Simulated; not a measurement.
Input:

Input:
```yaml
crystal:
  periodic: [false, false, false]
  atoms:
    - {symbol: Hf, position_ang: [-0.13076756, 0.10672836, -0.13064297]}
    - {symbol: O, position_ang: [1.65195379, -0.28358828, -0.31593594]}
    - {symbol: O, position_ang: [-0.47504576, -0.67696694, 1.49172264]}
basis:
  gaussian:
    orbitals: def2-TZVPD
hamiltonian:
  xc: {name: HSE06}
magnetization: {spin_polarized: true, initial_magnetization: 2}
output: {forces: true}
```

Task: Which total energy does the run end on?

Result: -198.32165 Eh (HSE06/def2-TZVPD). The basis has 123 functions.

The spin state was set by rule to the triplet (⟨S²⟩ = 2.03); other spins were not relaxed. This is an excited state: the ground state of the HfO2 molecule is a closed-shell singlet.
